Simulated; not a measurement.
All numbers were calculated with an electronic-structure code.

A structure relaxed at PBE0-D4/def2-TZVP, charge 0, multiplicity 1:

| atom | x (Å) | y (Å) | z (Å) |
| --- | --- | --- | --- |
| C1 | 0.760 | -0.299 | 2.252 |
| C2 | 0.028 | 0.706 | 1.779 |
| Si3 | -0.311 | 0.978 | -0.021 |
| O4 | -1.920 | 1.332 | -0.161 |
| Si5 | 0.207 | -0.934 | -1.285 |
| O6 | -0.435 | -0.649 | -2.773 |
| Cl7 | 2.262 | -1.170 | -1.414 |
| H8 | 0.964 | -0.415 | 3.313 |
| H9 | 1.202 | -1.052 | 1.604 |
| H10 | -0.381 | 1.424 | 2.488 |
| H11 | 0.511 | 2.105 | -0.554 |
| H12 | -2.242 | 1.544 | -1.039 |
| H13 | -0.279 | -2.235 | -0.751 |
| H14 | -0.366 | -1.336 | -3.439 |

Problem. Give its formula and SMILES.

Solution. C2H7ClO2Si2, `C=C[Si@H](O)[Si@@H](O)Cl`.

Problem. Point group (tolerance 0.08 Å, 0.16 Å for H)?

Solution. C1.

Problem. Summarise the bond lengths by kind.

Solution. 1 × C–C 1.330 Å; 3 × C–H 1.086 to 1.090 Å; 1 × C–Si 1.852 Å; 2 × O–Si 1.645 to 1.654 Å; 1 × Si–Si 2.349 Å; 2 × H–Si 1.488 to 1.493 Å; 2 × H–O 0.959 Å; 1 × Cl–Si 2.073 Å.

Wall-clock time of a run on this molecule (14 atoms): PBE0-D4/def2-TZVP relaxation, 37 s. It ran on one NVIDIA H100 GPU, with 2 threads of AMD EPYC 7R13. The host and GPU were shared, and the program was a development build.
